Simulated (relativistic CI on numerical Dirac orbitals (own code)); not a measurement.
# Sensitivity of the levels of Ac²⁺ to α and to the nuclear radius

Computed by Dirac-Coulomb-Breit CI, separate exchange-only KLI orbitals for each configuration, valence Slater integrals scaled by 0.85, P86 correlation energy added to each configuration, derivatives by finite differences, QED left out (own radial code, finite nucleus).

Configurations in the expansion (outside the closed core [Rn]): 7s, 6d, 7p, 5f, 7d, 7f, 8s, 8p. Levels of other configurations are missing.

With x = (α/α₀)² − 1 an excitation energy changes as ω = ω₀ + qx; K = 2q/ω₀ is the relative enhancement. Terms are leading LS components, so labels can repeat. The field-shift factor is F = δν/δ⟨r²⟩ for the transition from the lowest level.

Lowest level 7s 2S_1/2.

| Level | ω₀ (cm⁻¹) | q (cm⁻¹) | K | F (GHz/fm²) |
| --- | --- | --- | --- | --- |
| 6d 2D_3/2 | 69.4 | 29210 | 841 | -79.6 |
| 6d 2D_5/2 | 2421.8 | 30110 | 24.9 | -77.3 |
| 5f 2F°_5/2 | 27377.7 | 56050 | 4.09 | -102 |
| 7p 2P°_1/2 | 28892.6 | 8321 | 0.576 | -61.3 |
| 5f 2F°_7/2 | 29378.4 | 55790 | 3.8 | -99.5 |
| 7p 2P°_3/2 | 36286.0 | 18510 | 1.02 | -65.7 |
| 8s 2S_1/2 | 66497.9 | 11980 | 0.36 | -42.2 |
| 7d 2D_3/2 | 69972.1 | 19740 | 0.564 | -66.5 |
| 7d 2D_5/2 | 70933.1 | 20550 | 0.579 | -66.3 |
| 8p 2P°_1/2 | 77940.6 | 14190 | 0.364 | -62.4 |
| 8p 2P°_3/2 | 80895.2 | 18200 | 0.45 | -64.2 |
| 7f 2F°_5/2 | 100889.8 | 19550 | 0.387 | -64.7 |
| 7f 2F°_7/2 | 101036.2 | 19770 | 0.391 | -64.7 |

For a near-neutral ion this model can misplace configurations by up to about 10,000 cm⁻¹ (more where the count of f electrons changes) and terms by 10 to 25 % of their spread. Rates follow the energies as ν³ (E1, M1) or ν⁵ (E2), so they and the lifetimes can be off by large factors. The fine structure of a lone outer electron comes out too small, for d and f at times inverted, and misplaced configurations move strength between like terms.
